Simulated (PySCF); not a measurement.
Isomers of C5H10FNSi2, mass 159.034 u with the commonest isotopes. The calculation used PBE0/pcSseg-1 in PySCF (dipole) on a GFN2-xTB geometry, gas phase. One conformer each, none proved a minimum here; rigid rotors.

Question: Order these by radius of gyration √(Σ m r²/M), smallest first.
A. `[N:1]#[C:2][C@@:3]1([SiH2:4][F:5])[CH2:6][CH2:7][CH2:8][SiH2:9]1` with C2–C3–Si4–F5 -176°, C2–C3–C6–C7 77°, C3–C6–C7–C8 52°, C6–C7–C8–Si9 -38°, C7–C8–Si9–C3 14°
B. `[CH:1]#[C:2][Si@@H:3]([NH:4][SiH3:5])[C:6]1([F:7])[CH2:8][CH2:9]1` with C2–Si3–N4–Si5 -62°, C2–Si3–C6–F7 -95°
C. `[N:1]#[C:2][C@:3]1([F:4])[CH2:5][CH2:6][SiH2:7][CH2:8][SiH2:9]1` with C2–C3–C5–C6 172°, C3–C5–C6–Si7 66°, C5–C6–Si7–C8 -55°, C6–Si7–C8–Si9 47°
D. `[CH3:1][SiH2:2][C@@H:3]([SiH3:4])/[C:5]([C:6]#[N:7])=[CH:8]\[F:9]` with C1–Si2–C3–Si4 -57°, Si2–C3–C5–C6 -73°

Answer: A (2.147 Å), C (2.181 Å), D (2.279 Å), B (2.413 Å).

Question: Order these by out-of-plane moment Σ m c² = (Ia + Ib − Ic)/2, largest first.
A. `[N:1]#[C:2][C@@:3]1([SiH2:4][F:5])[CH2:6][CH2:7][CH2:8][SiH2:9]1` with C2–C3–Si4–F5 -176°, C2–C3–C6–C7 77°, C3–C6–C7–C8 52°, C6–C7–C8–Si9 -38°, C7–C8–Si9–C3 14°
B. `[CH3:1][SiH2:2][C@@H:3]([SiH3:4])/[C:5]([C:6]#[N:7])=[CH:8]\[F:9]` with C1–Si2–C3–Si4 -57°, Si2–C3–C5–C6 -73°
C. `[N:1]#[C:2][C@:3]1([F:4])[CH2:5][CH2:6][SiH2:7][CH2:8][SiH2:9]1` with C2–C3–C5–C6 172°, C3–C5–C6–Si7 66°, C5–C6–Si7–C8 -55°, C6–Si7–C8–Si9 47°
D. `[CH:1]#[C:2][Si@@H:3]([NH:4][SiH3:5])[C:6]1([F:7])[CH2:8][CH2:9]1` with C2–Si3–N4–Si5 -62°, C2–Si3–C6–F7 -95°

Answer: B (207.17 u·Å²), A (112.33 u·Å²), C (74.08 u·Å²), D (64.28 u·Å²).

Question: Order these by rotational constant C, largest first.
A. `[N:1]#[C:2][C@:3]1([F:4])[CH2:5][CH2:6][SiH2:7][CH2:8][SiH2:9]1` with C2–C3–C5–C6 172°, C3–C5–C6–Si7 66°, C5–C6–Si7–C8 -55°, C6–Si7–C8–Si9 47°
B. `[N:1]#[C:2][C@@:3]1([SiH2:4][F:5])[CH2:6][CH2:7][CH2:8][SiH2:9]1` with C2–C3–Si4–F5 -176°, C2–C3–C6–C7 77°, C3–C6–C7–C8 52°, C6–C7–C8–Si9 -38°, C7–C8–Si9–C3 14°
C. `[CH:1]#[C:2][Si@@H:3]([NH:4][SiH3:5])[C:6]1([F:7])[CH2:8][CH2:9]1` with C2–Si3–N4–Si5 -62°, C2–Si3–C6–F7 -95°

Answer: B (814.5 MHz), A (740.7 MHz), C (586.7 MHz).

| SMILES | point group | Ia (u·Å²) | Ib (u·Å²) | Ic (u·Å²) | κ | μa (D) | μb (D) | μc (D) |
| --- | --- | --- | --- | --- | --- | --- | --- | --- |
| N#C[C@@]1([SiH2]F)CCC[SiH2]1 | C1 | 346.91 | 498.20 | 620.45 | -0.38 | 0.46 | 2.79 | 0.71 |
| C#C[Si@@H](N[SiH3])C1(F)CC1 | C1 | 319.27 | 670.70 | 861.41 | -0.67 | 0.38 | 0.56 | 0.47 |
| C[SiH2][C@@H]([SiH3])/C(C#N)=C\F | C1 | 429.29 | 603.57 | 618.52 | -0.89 | 0.33 | 2.11 | 0.05 |
| N#C[C@]1(F)CC[SiH2]C[SiH2]1 | C1 | 256.77 | 573.65 | 682.27 | -0.77 | 4.21 | 0.18 | 0.23 |

Time and hardware: 4 timed runs behind this (PBE0/pcSseg-1 NMR shielding; inputs of 19 atoms) took 28 s to 2.2 min of wall time each, on one thread of various AMD EPYC, Arm Neoverse and Intel Xeon processors. The hosts were shared, so the times are rough.
